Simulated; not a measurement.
Trial structure: NbH3, multiplicity 1.

```xyz
4

Nb    -0.0262     0.0093     0.0088
H      1.9374     0.0473     0.0066
H     -0.9788     1.6438     0.0090
H     -0.9324    -1.7004    -0.0244
```
Charge 0, spin multiplicity 1.

Level of theory: r2SCANh/def2-TZVP with def2 ECPs, unrestricted.

After 6 energy evaluations the energy has fallen by 9.21 kcal/mol and the intended bonds are there, in a shape that is trigonal planar. The end point (C2v): minimum.

Final distances Nb1–H2 1.762 Å, Nb1–H3 1.762 Å, Nb1–H4 1.784 Å; angles at Nb1 119, 121, 121°.

At this level the state lies 7.36 kcal/mol above the end found at multiplicity 3. With <S²> = 0.99, this M_S = 0 solution mixes singlet and triplet and is not a pure singlet. Spin–orbit coupling is left out, which matters for heavy atoms. Bonds are judged by distance (1.2 times the sum of covalent radii, 1.32 for bridging hydrogen, 1.5 where pieces are held stiffly; atoms across a flat four-ring of two O, N, S or halogen bridges, and doubly bridged s-block atoms, are not joined).
